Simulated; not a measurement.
Reactions of `[CH3][AlH][CH](F)S`.

Program: an electronic-structure code. Geometries: PBE0-D4/def2-TZVP. ΔE: electronic, gas phase. CCSD(T)/CBS is the MP2 limit (def2-TZVPP, def2-QZVPP) plus CCSD(T) − MP2 in def2-TZVPP, frozen cores. This one scheme is used for every species. Functionals use def2-TZVPP. B3LYP here is the variant with VWN-RPA as its local correlation; programs differ in this. For Ga outer-core shells are correlated without core-valence functions, which leaves a few kJ/mol of doubt a bond. Scalar relativity is left out up to krypton. Each species was taken in one conformer, which may not be the lowest. Close contacts that the SMILES don't draw, and that count in the energies: S···Al 2.59 Å in `[CH3][AlH][CH](F)S`; Al···S 2.55 Å in `F[CH](S)[AlH][SiH3]`; S···Al 2.50 Å in `[CH3][AlH][CH2]S`.

| reaction | B3LYP-D4 (kcal/mol) |
| --- | --- |
| `[CH3][AlH][CH](F)S` + `N=C[SiH3]` → `[CH3][AlH][CH]=N` + `FC([SiH3])S` | 2.5 |
| `[CH3][AlH][CH](F)S` + `[SiH3]C1=CN1` → `F[CH](S)[AlH][SiH3]` + `CC1=CN1` | 7.5 |
| `[CH3][AlH][CH](F)S` + H₂ → `[CH3][AlH][CH2]F` + H₂S | -9.1 |
| `[CH3][AlH][CH](F)S` → `C[S][AlH][CH2]F` | -19.0 |
| `[CH3][AlH][CH](F)S` + `BN` → `BNC(F)S` + `[CH3][AlH2]` | 13.3 |
| `[CH3][AlH][CH](F)S` + `C#COCC` → `C#CO[CH2][AlH][CH3]` + `CC(F)S` | -2.7 |
| `[CH3][AlH][CH](F)S` → `C[S][Al]([CH3])[F]` | -90.4 |
| `[CH3][AlH][CH](F)S` → `[CH]F` + `[CH3][AlH][SH]` | 56.3 |
| `[CH3][AlH][CH](F)S` + `O=C[S][GaH2]` → `[CH3][AlH][S][GaH2]` + `O=CC(F)S` | -24.2 |
| `[CH3][AlH][CH](F)S` + H₂ → `[CH3][AlH][CH2]S` + H–F | -26.0 |

Give the CCSD(T)/CBS values in the same order. (Estimate.)

The program gave: 2.6, 8.1, -8.7, -18.6, 13.6, -4.5, -93.2, 55.5, -26.9, -29.9 kcal/mol.

Largest T1 diagnostic: 0.018, for `[CH]F`.

Wall times of runs on species here (2 to 13 atoms): PBE0-D4/def2-TZVPP single point (25 runs), 0.05 to 11 s each; PBE0-D4/def2-TZVP vibrational analysis (22 runs), 0.15 s to 4.6 min each. They ran on 2 to 4 threads of various AMD EPYC, Arm Neoverse and Intel Xeon processors (where recorded). Some hosts were shared, so the times are rough. The program was a development build.
